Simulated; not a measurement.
Cm56+, 40 electrons, occupied as [Kr] 4d4. Method: scalar-relativistic Kohn-Sham, r2SCAN, spin-polarised, spherical densities, finite nucleus; open shells are filled with parallel spins first (spin-orbit coupling, left out, can overturn this in heavy ions); meta-GGA in the generalised Kohn-Sham scheme; Fermi nuclear charge, rms radius 5.8153 fm; computed with a radial shooting solver on a logarithmic mesh with Libxc functionals.

Radial electron density D(r) = 4 pi r^2 rho(r):

| r (bohr) | D(r) (e/bohr) | spin D(r) |
|---|---|---|
| 0.0005925 | 14.07 | -0.000192 |
| 0.0006681 | 16.50 | -0.000224 |
| 0.0007593 | 19.50 | -0.000264 |
| 0.000863 | 22.99 | -0.000310 |
| 0.0009808 | 27.01 | -0.000362 |
| 0.001106 | 31.32 | -0.000417 |
| 0.001257 | 36.54 | -0.000483 |
| 0.001429 | 42.44 | -0.000557 |
| 0.001624 | 49.07 | -0.000638 |
| 0.001831 | 55.95 | -0.000720 |
| 0.002081 | 63.97 | -0.000814 |
| 0.002365 | 72.65 | -0.000911 |
| 0.002666 | 81.28 | -0.00100 |
| 0.00303 | 90.86 | -0.00110 |
| 0.003444 | 100.6 | -0.00119 |
| 0.003914 | 110.1 | -0.00126 |
| 0.004413 | 118.6 | -0.00130 |
| 0.005016 | 126.7 | -0.00130 |
| 0.005701 | 133.3 | -0.00122 |
| 0.006479 | 138.0 | -0.00102 |
| 0.007306 | 140.4 | -0.000628 |
| 0.008303 | 140.6 | 0.000184 |
| 0.009437 | 138.5 | 0.00174 |
| 0.01073 | 134.6 | 0.00470 |
| 0.01209 | 130.1 | 0.00981 |
| 0.01374 | 125.7 | 0.0198 |
| 0.01562 | 123.3 | 0.0381 |
| 0.01761 | 124.2 | 0.0685 |
| 0.02002 | 129.8 | 0.125 |
| 0.02275 | 140.2 | 0.222 |
| 0.02586 | 154.5 | 0.385 |
| 0.02916 | 169.1 | 0.628 |
| 0.03314 | 182.4 | 1.03 |
| 0.03766 | 189.5 | 1.61 |
| 0.0428 | 187.9 | 2.44 |
| 0.04826 | 178.6 | 3.44 |
| 0.05485 | 163.7 | 4.70 |
| 0.06234 | 150.0 | 6.03 |
| 0.07029 | 144.2 | 7.09 |
| 0.07989 | 148.5 | 7.66 |
| 0.0908 | 160.9 | 7.26 |
| 0.1032 | 172.3 | 5.72 |
| 0.1164 | 172.5 | 3.46 |
| 0.1322 | 155.9 | 1.04 |
| 0.1503 | 125.7 | -0.0744 |
| 0.1708 | 93.53 | 1.36 |
| 0.1926 | 72.77 | 5.31 |
| 0.2189 | 64.86 | 11.2 |
| 0.2488 | 65.52 | 16.4 |
| 0.2828 | 63.69 | 18.4 |
| 0.3188 | 53.98 | 16.6 |
| 0.3624 | 37.10 | 12.1 |
| 0.4118 | 20.24 | 6.96 |
| 0.4643 | 9.119 | 3.33 |
| 0.5278 | 2.986 | 1.17 |
| 0.5998 | 0.7242 | 0.309 |
| 0.6817 | 0.1260 | 0.0587 |
| 0.7686 | 0.01750 | 0.00891 |
| 0.8736 | 0.001432 | 0.000803 |

D(r) has 4 maxima, at r = 0.00785, 0.0392, 0.110, 0.257 bohr, and minima at 0.0161, 0.0714, 0.226 bohr, inside which lie 1.83, 10.83, 29.54 electrons.

Time and hardware: the calculation behind this took 0.18 s on one thread (processor not recorded).
